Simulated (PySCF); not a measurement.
Isomers of C7H9BO3. Method used: PBE0-D3(BJ)/def2-SVP geometry optimisation, gas phase in PySCF. Energies are electronic, without zero-point or thermal terms, for one conformer each. No frequencies were run at this level. Point groups hold within 0.08 Å.

Problem. Order them by energy at this level, lowest first, and give relative energies in kcal/mol.
A. `[CH3:1][O:2][c:3]1[cH:4][cH:5][c:6]([B:7]([OH:8])[OH:9])[cH:10][cH:11]1` with C1–O2–C3–C4 179°, C6–B7–O8–H 2°, C6–B7–O9–H -179° (4-methoxyphenylboronic acid)
B. `[OH:1][CH2:2][c:3]1[cH:4][cH:5][c:6]([B:7]([OH:8])[OH:9])[cH:10][cH:11]1` with H–O1–C2–C3 60°, O1–C2–C3–C4 -155°, C6–B7–O8–H 4°, C6–B7–O9–H -179°
C. `[CH3:1][O:2][c:3]1[cH:4][cH:5][cH:6][c:7]([B:8]([OH:9])[OH:10])[cH:11]1` with C1–O2–C3–C4 1°, C7–B8–O9–H -3°, C7–B8–O10–H 179° (3-methoxyphenylboronic acid)

Solution. B (0.0), A (3.1), C (3.8).

Neighbours under 2.5 kcal/mol apart (COc1ccc(B(O)O)cc1 and COc1cccc(B(O)O)c1) can change places with a better method, another conformer or zero-point energy.

```tsv
SMILES	E (Eh)	E rel (kcal/mol)	dipole (D)	point group	A, B, C (MHz)
OCc1ccc(B(O)O)cc1	-521.84539	0.0	2.34	C1	3197, 523.3, 456.7
COc1ccc(B(O)O)cc1	-521.84049	3.1	2.69	near Cs	3328, 538.6, 465.2
COc1cccc(B(O)O)c1	-521.83928	3.8	1.97	C1	2386, 625.1, 498.5
```

Run times: 3 timed runs behind this (PBE0-D3(BJ)/def2-SVP geometry optimisation; inputs of 20 atoms) took 1.8 to 13 min of wall time each, on one thread of Arm Neoverse V1 or Arm Neoverse V2 (where recorded). Some hosts were shared, so the times are rough.
